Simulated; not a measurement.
Consider the ligand exchange at the Si–N bond: `C=C[SiH](N)Cl` + `S[SiH2]Cl` → `C=C[SiH](Cl)S[SiH2]Cl` + NH₃.

Isolated molecules relaxed with PBE0-D4/def2-TZVP; ΔE leaves out vibrations. CBS: MP2 limit from def2 TZ/QZ plus the TZ coupled-cluster correction, frozen cores. This one scheme is used for every species. Functionals use def2-TZVPP. B3LYP here is the variant with VWN-RPA as its local correlation; programs differ in this. Each species was taken in one conformer, which may not be the lowest.

| level | ΔE (kJ/mol) | difference from CCSD(T)/CBS |
| --- | --- | --- |
| PBE-D4 | -17.4 | -7.4 |
| r2SCAN-D4 | -9.9 | 0.1 |
| PBE0-D4 | -15.3 | -5.3 |
| B3LYP-D4 | -9.7 | 0.3 |
| ωB97X-V | -5.5 | 4.5 |
| ωB97M-V | -6.7 | 3.3 |
| B2PLYP | 1.6 | 11.6 |
| PBE | -5.3 | 4.7 |
| r2SCAN | -6.1 | 3.9 |
| PBE0 | -3.9 | 6.1 |
| B3LYP | 9.7 | 19.7 |
| HF/def2-TZVPP | 18.2 | 28.2 |
| MP2/def2-TZVPP | -13.7 | -3.7 |
| SCS-MP2/def2-TZVPP | -6.0 | 4.0 |
| CCSD/def2-TZVPP | -0.7 | 9.3 |
| CCSD(T)/def2-TZVPP | -6.2 | 3.8 |
| HF/def2-QZVPP | 19.2 | 29.2 |
| MP2/def2-QZVPP | -15.6 | -5.6 |
| SCS-MP2/def2-QZVPP | -7.6 | 2.4 |
| HF/CBS(def2) | 19.3 | 29.3 |
| MP2/CBS(def2) | -17.6 | -7.6 |
| CCSD/CBS(def2) | -4.5 | 5.5 |
| CCSD(T)/CBS | -10.0 | 0 |

Largest T1 diagnostic among the species: 0.011.

The D4 term adds −19.3 kJ/mol with B3LYP and −11.4 kJ/mol with PBE0; it sums over pairs of atoms, weighted by their polarisabilities, and B3LYP, whose exchange is more repulsive, gets the larger term. In def2-TZVPP, CCSD(T) changes the Hartree–Fock value by −24.4 kJ/mol (the triples alone add −5.5 kJ/mol) and MP2 changes it by −32.0 kJ/mol.

CCSD(T)/CBS has its own doubt, a few kJ/mol and more with outer-core shells, so smaller differences from it don't rank the levels.

Wall times of runs on species here (4 to 13 atoms): PBE0-D4/def2-TZVPP single point (4 runs), 0.46 to 3.5 s each on 2 to 4 threads, plus one NVIDIA H100 GPU for one of the runs; B97M-V/def2-TZVPP single point (3 runs), 1.2 to 8 s each on 2 to 4 threads; MP2/def2-QZVPP single point (3 runs), 5.5 to 25 s each on 2 to 4 threads, plus one NVIDIA H100 GPU for one of the runs; PBE0-D4/def2-TZVP vibrational analysis (3 runs), 7.5 s to 2.9 min each on 2 to 4 threads. The processor was AMD EPYC 7R13 (where recorded). Some hosts and some GPUs were shared, and the program was a development build.
